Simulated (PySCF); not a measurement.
Ga(H)(Cl)2(OH2) (Cl2GaH3O), SMILES O.[GaH]([Cl])[Cl] (of its parts, which are bonded in the computed structure), neutral, multiplicity 1. Atoms are numbered in the order given.

```xyz
7

Ga     0.5888    -0.0457     0.0000
H      2.1088    -0.3502     0.0000
Cl    -0.4339     0.6066    -1.8294
Cl    -0.4339     0.6066     1.8294
O     -0.4442    -1.8982     0.0000
H     -1.0279    -1.8364     0.7778
H     -1.0279    -1.8364    -0.7778
```

The structure is a stationary point at B3LYP-D3(BJ)/def2-SVP. The structure was generated by enumeration; whether it is a known compound was not checked.

These are TDA-CAM-B3LYP/def2-SVPD (PySCF) values and carry that method's errors.

Vertical excitations.  State labels are in the subgroup Cs.

```json
[
 {"state": "S1", "symmetry": "A\"", "energy (eV)": "7.12", "λ (nm)": "174", "f": "0.047", "main pairs": "HOMO→LUMO 50 %, HOMO→LUMO+1 36 %"},
 {"state": "S2", "symmetry": "A'", "energy (eV)": "7.29", "λ (nm)": "170", "f": "0.133", "main pairs": "HOMO−1→LUMO+1 63 %, HOMO−1→LUMO 25 %"},
 {"state": "S3", "symmetry": "A\"", "energy (eV)": "7.32", "λ (nm)": "169", "f": "0.003", "main pairs": "HOMO−2→LUMO 48 %, HOMO−2→LUMO+1 42 %"},
 {"state": "S4", "symmetry": "A'", "energy (eV)": "7.36", "λ (nm)": "169", "f": "0.010", "main pairs": "HOMO−1→LUMO 59 %, HOMO−1→LUMO+1 27 %"},
 {"state": "S5", "symmetry": "A\"", "energy (eV)": "7.38", "λ (nm)": "168", "f": "0.000", "main pairs": "HOMO→LUMO+1 52 %, HOMO→LUMO 39 %"},
 {"state": "S6", "symmetry": "A'", "energy (eV)": "7.60", "λ (nm)": "163", "f": "0.135", "main pairs": "HOMO−3→LUMO+1 47 %, HOMO−3→LUMO 38 %"},
 {"state": "S7", "symmetry": "A\"", "energy (eV)": "7.77", "λ (nm)": "160", "f": "0.002", "main pairs": "HOMO−2→LUMO+1 45 %, HOMO−2→LUMO 36 %"},
 {"state": "S8", "symmetry": "A'", "energy (eV)": "7.95", "λ (nm)": "156", "f": "0.082", "main pairs": "HOMO−3→LUMO 46 %, HOMO−3→LUMO+1 42 %"},
 {"state": "S9", "symmetry": "A'", "energy (eV)": "8.19", "λ (nm)": "151", "f": "0.008", "main pairs": "HOMO−1→LUMO+2 73 %"},
 {"state": "S10", "symmetry": "A\"", "energy (eV)": "8.22", "λ (nm)": "151", "f": "0.005", "main pairs": "HOMO→LUMO+2 72 %, HOMO→LUMO+4 14 %"},
 {"state": "T1", "symmetry": "A'", "energy (eV)": "6.53", "λ (nm)": "190", "f": "0", "main pairs": "HOMO−1→LUMO+1 63 %, HOMO−1→LUMO 19 %"},
 {"state": "T2", "symmetry": "A\"", "energy (eV)": "6.69", "λ (nm)": "185", "f": "0", "main pairs": "HOMO→LUMO+1 57 %, HOMO→LUMO 28 %"},
 {"state": "T3", "symmetry": "A\"", "energy (eV)": "6.97", "λ (nm)": "178", "f": "0", "main pairs": "HOMO−2→LUMO+1 53 %, HOMO−2→LUMO 30 %"},
 {"state": "T4", "symmetry": "A'", "energy (eV)": "7.10", "λ (nm)": "175", "f": "0", "main pairs": "HOMO−1→LUMO 52 %, HOMO−1→LUMO+1 24 %"}
]
```
Triplets are in the Tamm–Dancoff approximation.
